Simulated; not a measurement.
All-electron atom: Dy in [Xe] 4f10 6s2.

Calculated with a radial shooting solver on a logarithmic mesh with Libxc functionals: scalar-relativistic Kohn-Sham, BLYP, spin-unpolarised, spherical densities, finite nucleus; Fermi nuclear charge, rms radius 5.2218 fm.

Energy parts (hartree):
| part | energy |
|---|---|
| total | -12157.0174 |
| kinetic | 13113.8270 |
| electron-nucleus | -29748.0146 |
| Hartree | 4740.9766 |
| exchange-correlation | -263.8065 |

Orbitals (lengths in bohr, moments of r in powers of bohr; r(max) is where P^2 peaks; r(90%) holds 90 % of the orbital's charge):
orbital	occ.	eigenvalue (hartree)	r(90%)	<r^4>	r(max)
1s	2	-1971.848	0.0382	9.915e-07	0.01338
2s	2	-328.3695	0.139	0.0001559	0.07604
2p	6	-291.4052	0.129	0.0001174	0.06168
3s	2	-73.07822	0.344	0.005959	0.2154
3p	6	-61.72826	0.349	0.006266	0.2117
3d	10	-47.12057	0.330	0.004955	0.1729
4s	2	-14.44064	0.761	0.1463	0.4939
4p	6	-10.70350	0.817	0.1930	0.5159
4d	10	-5.61289	0.917	0.3050	0.5343
5s	2	-1.78890	1.88	5.477	1.157
5p	6	-0.92301	2.29	12.05	1.323
6s	2	-0.13327	6.11	599.5	3.409
4f	10	-0.10608	1.55	5.185	0.5385

The highest occupied level is 4f at -2.886 eV. The density falls to 0.001 e/bohr^3 at r = 5.14 bohr. Summed over all electrons, <r^2> = 77.85 bohr^2, which gives a Langevin (diamagnetic) susceptibility term of -61.7 x 10^-6 cm^3/mol.

The run behind this took 0.2 s on one thread (processor not recorded).
